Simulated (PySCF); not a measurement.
An unknown gives this computed stick spectrum. Theory: PySCF, TDDFT PBE0/def2-SVPD, vertical, gas phase, core orbitals frozen in the response. Geometries: GFN2-xTB, one conformer each.

```tsv
state	E (eV)	λ (nm)	f
S1	5.25	236.1	0.0044
S2	5.46	227.1	0.105
S3	5.74	216.2	0.013
S4	6.34	195.5	0.0036
S5	6.66	186.2	0.0056
S6	6.70	185.2	0.0010
```

Problem. Which structure fits? All have the formula C4H7N3.
A. `CCC1=NNN=C1`
B. `Cn1cc(N)cn1`
C. `CCn1nccn1`

Solution. B. Its S1, at 5.25 eV, is the lowest among the candidates; the nearest of the others has S1 at 6.39 eV. S1 is HOMO→LUMO+1 (79%), HOMO→LUMO+2 (13%). Löwdin shares by element: HOMO nitrogen 41% or more, carbon 32% or more (atoms not listed hold the other 26%); LUMO nitrogen 41% or more, carbon 29% or more (atoms not listed hold the other 31%). At the same level the other candidates give, for their lowest levels:
- `CCn1nccn1`: 6.39 eV (f 0.000); 6.60 eV (f 0.205); 7.40 eV (f 0.011); 7.49 eV (f 0.019); 7.53 eV (f 0.019); T1 4.99 eV; HOMO -7.60, LUMO -0.09 eV
- `CCc1cn[nH]n1`: 6.40 eV (f 0.000); 6.63 eV (f 0.111); 7.22 eV (f 0.010); 7.38 eV (f 0.031); 7.59 eV (f 0.010); T1 4.91 eV; HOMO -7.63, LUMO -0.11 eV

The values belong to the conformer `[CH3:1][n:2]1[cH:3][c:4]([NH2:5])[cH:6][n:7]1`: H–N5–C4–C3 -157°, H–N5–C4–C3 -28°.
Triplets come from the Tamm–Dancoff approximation.

Time and hardware: 3 timed runs behind this (TDDFT PBE0/def2-SVPD; inputs of 14 atoms) took 18 to 72 s of wall time each, on one thread of Arm Neoverse V2 (where recorded). Some hosts were shared with other jobs.
